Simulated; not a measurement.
Reaction (substitution at a C–C bond): `CCB(C)[SiH3]` + `[SiH3]SCS` → `CSCS[SiH3]` + `CB(C)[SiH3]`

Calculated with an electronic-structure code (gas phase, PBE0-D4/def2-TZVP geometries, no zero-point term in ΔE). CCSD(T)/CBS is the MP2 limit (def2-TZVPP, def2-QZVPP) plus CCSD(T) − MP2 in def2-TZVPP, frozen cores. Functionals use def2-TZVPP. Each species was taken in one conformer, which may not be the lowest.

(1) Is it downhill or uphill in electronic energy at CCSD(T)/CBS, and by how much? (An estimate is asked.)

(2) What do these levels give: r2SCAN-D4, PBE0-D4, B2PLYP, PBE, CCSD/def2-TZVPP, HF/CBS(def2)? (An estimate is asked.)

Largest T1 diagnostic among the species: 0.011.

## Answers

(1) The program gave: Downhill: ΔE = -14.1 kJ/mol.

(2) The program gave: r2SCAN-D4 -18.6, PBE0-D4 -17.0, B2PLYP -14.3, PBE -17.6, CCSD/def2-TZVPP -9.2, HF/CBS(def2) -8.4 kJ/mol.

Wall times of runs on species here: CCSD(T)/def2-TZVPP single point (4 runs), 86 s to 10 min each. They ran on 2 to 4 threads of various Arm Neoverse and Intel Xeon processors. Shared hosts; development build.
